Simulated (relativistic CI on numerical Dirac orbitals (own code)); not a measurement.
## Fm63+: q coefficients and field-shift factors

These numbers are calculated, not measured: Dirac-Coulomb-Breit CI, KLI orbitals optimised for each configuration, derivatives by finite differences, unscaled Slater integrals, QED left out (own radial code, finite nucleus).

Configurations in the expansion (outside the closed core [Ar] 3d10): 4s2.4p6.4d, 4s2.4p6.4f, 4s2.4p5.4d2, 4s2.4p5.4d.4f, 4s.4p6.4d2, 4s.4p6.4d.4f. Double excitations out of closed p, d and f shells are left out; levels of such configurations are missing from the list, as are those of other unlisted configurations, and high levels can miss mixing partners.

With x = (α/α₀)² − 1 an excitation energy changes as ω = ω₀ + qx; K = 2q/ω₀ is the relative enhancement. Terms are leading LS components, so labels can repeat. The field-shift factor is F = δν/δ⟨r²⟩ for the transition from the lowest level.

Lowest level 4s2.4p6.4d 2D_3/2.

| Level | ω₀ (cm⁻¹) | q (cm⁻¹) | K | F (GHz/fm²) |
| --- | --- | --- | --- | --- |
| 4s2.4p6.4d 2D_5/2 | 748017 | 780100 | 2.09 | 95 |
| 4s2.4p5.4d2 4D°_3/2 | 2035167 | 168100 | 0.165 | 118 |
| 4s2.4p5.4d2 4D°_1/2 | 2060956 | 189500 | 0.184 | 124 |
| 4s2.4p5.4d2 4F°_5/2 | 2082861 | 173900 | 0.167 | 117 |
| 4s2.4p5.4d2 2G°_7/2 | 2094954 | 165600 | 0.158 | 111 |
| 4s2.4p5.4d2 2P°_3/2 | 2207723 | 181100 | 0.164 | 121 |
| 4s2.4p5.4d2 4D°_5/2 | 2744211 | 943400 | 0.688 | 209 |
| 4s2.4p5.4d2 4G°_9/2 | 2780757 | 943100 | 0.678 | 202 |
| 4s2.4p5.4d2 4F°_7/2 | 2793997 | 948900 | 0.679 | 208 |
| 4s2.4p5.4d2 4D°_3/2 | 2821415 | 953000 | 0.676 | 214 |
| 4s2.4p5.4d2 4P°_5/2 | 2825851 | 949800 | 0.672 | 211 |
| 4s2.4p5.4d2 2H°_11/2 | 2837859 | 943100 | 0.665 | 202 |
| 4s2.4p5.4d2 2G°_7/2 | 2845764 | 943200 | 0.663 | 211 |

At this charge energies of transitions that change n are usually good to better than 1 %, and those within a shell (Δn = 0) to a few per cent.
